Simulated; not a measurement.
Reactions of C$_{6}$H$_{8}$Sn, SMILES `[SnH3][c]1ccccc1`.

Calculated with an electronic-structure code (gas phase, PBE0-D4/def2-TZVP geometries, no zero-point term in ΔE). CBS: MP2 limit from def2 TZ/QZ plus the TZ coupled-cluster correction, frozen cores. This one scheme is used for every species. DFT in def2-TZVPP. Elements past krypton have def2 core potentials. For Se, Sn outer-core shells are correlated without core-valence functions, which leaves a few kJ/mol of doubt a bond. Scalar relativity is left out up to krypton. Each species was taken in one conformer, which may not be the lowest.

| reaction | B2PLYP (kcal/mol) | ωB97M-V (kcal/mol) | CCSD/CBS(def2) (kcal/mol) | CCSD(T)/CBS(def2) (kcal/mol) |
| --- | --- | --- | --- | --- |
| `[SnH3][c]1ccccc1` + H₂Se → `[SeH][SnH3]` + benzene | -24.1 | -23.9 | -24.5 | -23.5 |
| `[SnH3][c]1ccccc1` + `O[SiH2][SiH3]` → `[SiH3][SiH2][O][SnH3]` + benzene | -14.9 | -14.2 | -14.9 | -14.0 |
| `[SnH3][c]1ccccc1` + `O=CO` → `O=C[O][SnH3]` + benzene | -16.8 | -16.6 | -16.5 | -16.2 |
| `[SnH3][c]1ccccc1` + `C#N` → `N#Cc1ccccc1` + `[SnH4]` | -6.9 | -6.3 | -3.5 | -3.1 |
| `[SnH3][c]1ccccc1` + `OCO` → `OC[O][SnH3]` + benzene | -7.6 | -6.8 | -7.1 | -6.4 |
| `[SnH3][c]1ccccc1` + `OCF` → `FC[O][SnH3]` + benzene | -11.6 | -11.3 | -11.1 | -10.4 |
| `[SnH3][c]1ccccc1` + `Sc1ccccc1` → `c1ccc(Sc2ccccc2)cc1` + `[SnH4]` | 2.9 | 1.7 | 4.4 | 3.6 |

Largest T1 diagnostic: 0.017, for `O=C[O][SnH3]`.

Wall-clock times of runs on species here: PBE0-D4/def2-TZVP vibrational analysis (12 runs), 3.6 s to 2.9 min each. They ran on 2 to 4 threads of various AMD EPYC and Arm Neoverse processors (where recorded), plus one NVIDIA H100 GPU for 3 of the runs. Some shared hosts and GPUs; development build.
